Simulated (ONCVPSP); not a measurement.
## Pseudopotential generation for Ac: ONCV, PBE, scalar-relativistic.

ONCVPSP 4.0.1 was run on this input:

```
# ATOM AND REFERENCE CONFIGURATION
# atsym  z   nc   nv     iexc    psfile
  Ac 89.00   13    3        4      upf
#
#   n    l    f
    1    0    2.00
    2    0    2.00
    2    1    6.00
    3    0    2.00
    3    1    6.00
    3    2   10.00
    4    0    2.00
    4    1    6.00
    4    2   10.00
    4    3   14.00
    5    0    2.00
    5    1    6.00
    5    2   10.00
    6    0    2.00
    6    1    6.00
    6    2    1.00
#
# PSEUDOPOTENTIAL AND OPTIMIZATION
# lmax
    3
#
#   l,   rc,      ep,       ncon, nbas, qcut
    0    1.55    0.00    3    6    4.00
    1    2.05    0.00    4    8    4.70
    2    3.85    0.00    3    8    4.70
    3    3.05    0.12    3    7    4.00
#
# LOCAL POTENTIAL
# lloc, lpopt,  rc(5),   dvloc0
    4    5    1.50    6.00
#
# VANDERBILT-KLEINMAN-BYLANDER PROJECTORs
# l, nproj, debl
    0    2    1.70
    1    2    3.10
    2    2    3.40
    3    2    4.00
#
# MODEL CORE CHARGE
# icmod, fcfact, rcfact
    3    2.50    1.25
#
# LOG DERIVATIVE ANALYSIS
# epsh1, epsh2, depsh
   -3.00    5.00    0.02
#
# OUTPUT GRID
# rlmax, drl
    6.00    0.01
#
# TEST CONFIGURATIONS
# ncnf
    4
# nvcnf
#   n    l    f
    4
    6    0    2.00
    6    1    6.00
    6    2    1.00
    7    0    2.00
#
    4
    6    0    2.00
    6    1    6.00
    6    2    1.00
    7    0    1.00
#
    3
    6    0    2.00
    6    1    6.00
    6    2    0.00
#
    4
    6    0    1.00
    6    1    6.00
    6    2    1.00
    7    0    2.00
#
```

Command:

```bash
oncvpsp.x < Ac.dat > Ac.out
```

Resulting log (shortened: citation, most of the input echo, consistency checks and plot data are left out):

```
ONCVPSP  (Optimized Norm-Conservinng Vanderbilt PSeudopotential)
scalar-relativistic version 4.0.1

#   n    l    f        energy (Ha)
    1    0    2.00    -3.9372257E+03
    2    0    2.00    -7.2721147E+02
    2    1    6.00    -6.1042774E+02
    3    0    2.00    -1.8169177E+02
    3    1    6.00    -1.4900320E+02
    3    2   10.00    -1.1927572E+02
    4    0    2.00    -4.5495920E+01
    4    1    6.00    -3.4809760E+01
    4    2   10.00    -2.3588855E+01
    4    3   14.00    -1.1517251E+01
    5    0    2.00    -1.0120848E+01
    5    1    6.00    -6.8993192E+00
    5    2   10.00    -3.4069754E+00
    6    0    2.00    -1.9505092E+00
    6    1    6.00    -1.1938886E+00
    6    2    1.00    -4.9092224E-01

Reference configufation results
  iterations    21
  all-electron total energy (Ha)   -2.57032332D+04

Begin loop to  construct optimized pseudo wave functions
and semi-local pseudopoentials for all angular momenta

WARNING wellstate: negative energy specified for n= 7 l=  0
WARNING scattering state with energy  0.25000000
WARNING will be used for the first projector

   Wellstate for l =  0  n =  8
     eigenvalue =   0.2500
     asymptotic potential =   0.7500
     half-point radius =  4.8226

Calculating optimized projector #   1

 for l=   0

    Fraction of norm inside rc  0.488812
    Optimizing pswf for qcut=   4.01 a_B^-1,  ecut=   8.03 Ha
    Residual kinetic energy error=  1.41D-02 Ha

    Energy error per electron        Cutoff
         Ha          eV             Ha
         0.01000     0.27211        8.95
         0.00100     0.02721       32.28
         0.00010     0.00272       52.99
         0.00001     0.00027      102.13

Calculating optimized projector #   2

 for l=   0

    Fraction of norm inside rc  0.046995
    Optimizing pswf for qcut=   4.01 a_B^-1,  ecut=   8.03 Ha
    Residual kinetic energy error=  6.85D-03 Ha

    Energy error per electron        Cutoff
         Ha          eV             Ha
         0.01000     0.27211        7.47
         0.00100     0.02721       17.04
         0.00010     0.00272       50.89
         0.00001     0.00027       87.40

   Wellstate for l =  1  n =  8
     eigenvalue =   1.9061
     asymptotic potential =   2.4061
     half-point radius =  3.2922

Calculating optimized projector #   1

 for l=   1

    Fraction of norm inside rc  0.597948
    Optimizing pswf for qcut=   4.70 a_B^-1,  ecut=  11.04 Ha
    Residual kinetic energy error=  5.66D-04 Ha

    Energy error per electron        Cutoff
         Ha          eV             Ha
         0.01000     0.27211        7.35
         0.00100     0.02721       10.47
         0.00010     0.00272       31.37
         0.00001     0.00027       48.82

Calculating optimized projector #   2

 for l=   1

    Fraction of norm inside rc  0.074474
    Optimizing pswf for qcut=   4.70 a_B^-1,  ecut=  11.04 Ha
    Residual kinetic energy error=  1.81D-03 Ha

    Energy error per electron        Cutoff
         Ha          eV             Ha
         0.01000     0.27211        9.04
         0.00100     0.02721       11.92
         0.00010     0.00272       32.07
         0.00001     0.00027       55.39

   Wellstate for l =  2  n = 11
     eigenvalue =   2.9091
     asymptotic potential =   3.4091
     half-point radius =  6.7160

Calculating optimized projector #   1

 for l=   2

    Fraction of norm inside rc  0.817061
    Optimizing pswf for qcut=   4.70 a_B^-1,  ecut=  11.06 Ha
    Residual kinetic energy error=  5.37D-10 Ha

    Energy error per electron        Cutoff
         Ha          eV             Ha
         0.01000     0.27211        3.00
         0.00100     0.02721        4.16
         0.00010     0.00272        5.13
         0.00001     0.00027        6.09

Calculating optimized projector #   2

 for l=   2

    Fraction of norm inside rc  0.154340
    Optimizing pswf for qcut=   4.70 a_B^-1,  ecut=  11.06 Ha
    Residual kinetic energy error=  5.24D-07 Ha

    Energy error per electron        Cutoff
         Ha          eV             Ha
         0.01000     0.27211        5.44
         0.00100     0.02721        7.32
         0.00010     0.00272        8.80
         0.00001     0.00027        9.79

WARNING wellstate: localized bound state found for n= 5 l= 3
WARNING this state with energy -0.44578383
WARNING will be used for the first projector

   Wellstate for l =  3  n =  9
     eigenvalue =   3.5542
     asymptotic potential =   4.0542
     half-point radius =  4.7471

Calculating optimized projector #   1

 for l=   3

    Fraction of norm inside rc  0.906381
    Optimizing pswf for qcut=   4.00 a_B^-1,  ecut=   7.98 Ha
    Residual kinetic energy error=  3.93D-03 Ha

    Energy error per electron        Cutoff
         Ha          eV             Ha
         0.01000     0.27211        7.31
         0.00100     0.02721       18.74
         0.00010     0.00272       37.97
         0.00001     0.00027       85.24

Calculating optimized projector #   2

 for l=   3

    Fraction of norm inside rc  0.184673
    Optimizing pswf for qcut=   4.00 a_B^-1,  ecut=   7.98 Ha
    Residual kinetic energy error=  2.92D-02 Ha

    Energy error per electron        Cutoff
         Ha          eV             Ha
         0.01000     0.27211       20.93
         0.00100     0.02721       39.95
         0.00010     0.00272       84.85

Construct Vanderbilt / Kleinmman-Bylander projectors

B matrix Hermiticity error, ll=   0
   1   2   -2.2209E-04

  Orthonormal projector coefficients  7.0684E+00  9.7199E-01

B matrix Hermiticity error, ll=   1
   1   2   -2.9442E-04

  Orthonormal projector coefficients  5.0437E+00  1.0906E+00

B matrix Hermiticity error, ll=   2
   1   2    1.3091E-04

  Orthonormal projector coefficients  2.5122E+00  5.1422E-01

B matrix Hermiticity error, ll=   3
   1   2   -3.0376E-04

  Orthonormal projector coefficients  2.6914E+00 -1.2317E+00

Model core correction analysis
  based on d2Exc/dn_idn_j

d2excae - all-electron derivatives

   -2.393274D-02   -1.929316D-02   -7.123614D-03
   -1.929307D-02   -2.128166D-02   -1.393402D-02
   -7.122868D-03   -1.393381D-02   -2.355404D-02

d2excps - pseudofunction derivatives with no core correction

   -3.581720D-02   -2.510002D-02   -9.195550D-03
   -2.510157D-02   -2.356050D-02   -1.469837D-02
   -9.195236D-03   -1.469809D-02   -2.348307D-02

rms 2nd derivative error    4.985011E-03

rmatch, rhocmatch    1.3899    2.6619

Teter function model core charge with specified parameters

d2excps - pseudofunction derivatives with core correction

   -2.867717D-02   -2.160758D-02   -8.538513D-03
   -2.160803D-02   -2.189976D-02   -1.443037D-02
   -8.537908D-03   -1.443016D-02   -2.345033D-02

rms 2nd derivative error    2.057915E-03

Pseudoatom total energy  -29.030500

Diagnostic tests using Vanderbilt-Kleinman-Bylander pseudopotentials
  1 or more projectors used as specified by nproj input data

   l    rcore       rmatch      e in        delta e   norm test  slope test

   0   1.5572187   1.6044992  -1.9505092   0.0000568   1.0001036   1.0003386
   0   1.5572187   1.6044992   0.2500000   0.0002072   1.0004839   1.0004839

   1   2.0504856   2.1127428  -1.1938886  -0.0000044   1.0000722   1.0000882
   1   2.0504856   2.1127428   1.9061114   0.0000444   1.0003906   1.0003906

   2   3.8658293   3.9832043  -0.4909222  -0.0000006   1.0000047   1.0000070
   2   3.8658293   3.9832043   2.9090778   0.0000253   1.0001293   1.0001293

   3   3.0614095   3.1543605  -0.4457838  -0.0001460   0.9989780   0.9985884
run_diag: lschvkbbe ERROR   2   6   3  60  3.55421618E+00  3.95963779E+00
   3   3.0614095   3.1543605   3.5542162   0.4054216   5.8185237   0.7470158

 Testing for bound ghosts
   n   l    E NL Schr. Eq   E Basis Diag.   E Cutoff

   1   0       -1.950452       -1.950179     51.73

   2   1       -1.193893       -1.193788     71.87

   3   2       -0.490923       -0.490875     23.11

   4   3       -0.445930       -0.445448     31.69

 Testing for highly-localized positive-energy ghosts
       l    <radius>/rc     E Basis Diag.   E Cutoff

       0        0.390603        2.622773     51.73  WARNING - GHOST(+)

       1        0.905217        5.898389     71.87  WARNING - GHOST(+)

       3        0.912713        4.184764     31.69  WARNING - GHOST(+)

Test configuration 0

   n   l     f        eae           eps        diff
   1   0  2.0000-3937.22573634
   2   0  2.0000 -727.21147405
   2   1  6.0000 -610.42774363
   3   0  2.0000 -181.69177052
   3   1  6.0000 -149.00319744
   3   2 10.0000 -119.27572272
   4   0  2.0000  -45.49592035
   4   1  6.0000  -34.80975974
   4   2 10.0000  -23.58885545
   4   3 14.0000  -11.51725124
   5   0  2.0000  -10.12084807
   5   1  6.0000   -6.89931924
   5   2 10.0000   -3.40697541
   6   0  2.0000   -1.95050922   -1.95045240    5.68D-05
   6   1  6.0000   -1.19388860   -1.19389301   -4.41D-06
   6   2  1.0000   -0.49092224   -0.49092284   -6.08D-07

    Total energies and differences
      AE_ref= -2.57032332D+04  AE_tst= -2.57032332D+04  dif=  0.00D+00
      PS_ref= -2.90304998D+01  PS_tst= -2.90304998D+01  dif=  1.42D-14
      PSP excitation error= -1.42D-14

Test configuration 1

   n   l     f        eae           eps        diff
   1   0  2.0000-3936.75964276
   2   0  2.0000 -726.74668647
   2   1  6.0000 -609.96296862
   3   0  2.0000 -181.22699204
   3   1  6.0000 -148.53842503
   3   2 10.0000 -118.81100840
   4   0  2.0000  -45.03128508
   4   1  6.0000  -34.34518221
   4   2 10.0000  -23.12434158
   4   3 14.0000  -11.05274549
   5   0  2.0000   -9.65715540
   5   1  6.0000   -6.43603385
   5   2 10.0000   -2.94468589
   6   0  2.0000   -1.49158693   -1.49130132    2.86D-04
   6   1  6.0000   -0.73944880   -0.73961506   -1.66D-04
   6   2  1.0000   -0.08277037   -0.08303557   -2.65D-04
   7   0  2.0000   -0.14497874   -0.14497197    6.77D-06

    Total energies and differences
      AE_ref= -2.57032332D+04  AE_tst= -2.57038766D+04  dif= -6.43D-01
      PS_ref= -2.90304998D+01  PS_tst= -2.96741912D+01  dif= -6.44D-01
      PSP excitation error=  2.33D-04

Test configuration 2

   n   l     f        eae           eps        diff
   1   0  2.0000-3936.97444227
   2   0  2.0000 -726.96091656
   2   1  6.0000 -610.17719622
   3   0  2.0000 -181.44124361
   3   1  6.0000 -148.75267554
   3   2 10.0000 -119.02522792
   4   0  2.0000  -45.24551349
   4   1  6.0000  -34.55939204
   4   2 10.0000  -23.33852785
   4   3 14.0000  -11.26693063
   5   0  2.0000   -9.87109469
   5   1  6.0000   -6.64983989
   5   2 10.0000   -3.15813610
   6   0  2.0000   -1.70407783   -1.70395358    1.24D-04
   6   1  6.0000   -0.95085297   -0.95101134   -1.58D-04
   6   2  1.0000   -0.27369279   -0.27390551   -2.13D-04
   7   0  1.0000   -0.31870128   -0.31874539   -4.41D-05

    Total energies and differences
      AE_ref= -2.57032332D+04  AE_tst= -2.57036466D+04  dif= -4.13D-01
      PS_ref= -2.90304998D+01  PS_tst= -2.94440680D+01  dif= -4.14D-01
      PSP excitation error=  1.44D-04

Test configuration 3

   n   l     f        eae           eps        diff
   1   0  2.0000-3937.57159151
   2   0  2.0000 -727.55922274
   2   1  6.0000 -610.77544247
   3   0  2.0000 -182.03874715
   3   1  6.0000 -149.35014021
   3   2 10.0000 -119.62291223
   4   0  2.0000  -45.84196949
   4   1  6.0000  -35.15570748
   4   2 10.0000  -23.93477653
   4   3 14.0000  -11.86311063
   5   0  2.0000  -10.46478322
   5   1  6.0000   -7.24259914
   5   2 10.0000   -3.74936610
   6   0  2.0000   -2.28494528   -2.28448432    4.61D-04
   6   1  6.0000   -1.51564685   -1.51578195   -1.35D-04

    Total energies and differences
      AE_ref= -2.57032332D+04  AE_tst= -2.57026055D+04  dif=  6.28D-01
      PS_ref= -2.90304998D+01  PS_tst= -2.84025851D+01  dif=  6.28D-01
      PSP excitation error= -2.15D-04

Test configuration 4

   n   l     f        eae           eps        diff
   1   0  2.0000-3937.20381601
   2   0  2.0000 -727.18614182
   2   1  6.0000 -610.40238137
   3   0  2.0000 -181.66567303
   3   1  6.0000 -148.97706146
   3   2 10.0000 -119.24955431
   4   0  2.0000  -45.46860280
   4   1  6.0000  -34.78216248
   4   2 10.0000  -23.56099325
   4   3 14.0000  -11.48927636
   5   0  2.0000  -10.08803324
   5   1  6.0000   -6.86439454
   5   2 10.0000   -3.36551185
   6   0  1.0000   -1.86302397   -1.86415525   -1.13D-03
   6   1  6.0000   -1.08075148   -1.08131373   -5.62D-04
   6   2  1.0000   -0.34593882   -0.34571644    2.22D-04
   7   0  2.0000   -0.36424599   -0.36433893   -9.29D-05

    Total energies and differences
      AE_ref= -2.57032332D+04  AE_tst= -2.57022051D+04  dif=  1.03D+00
      PS_ref= -2.90304998D+01  PS_tst= -2.80013031D+01  dif=  1.03D+00
      PSP excitation error= -1.12D-03
```

The run took about 9.2 s on one core of a shared server CPU.
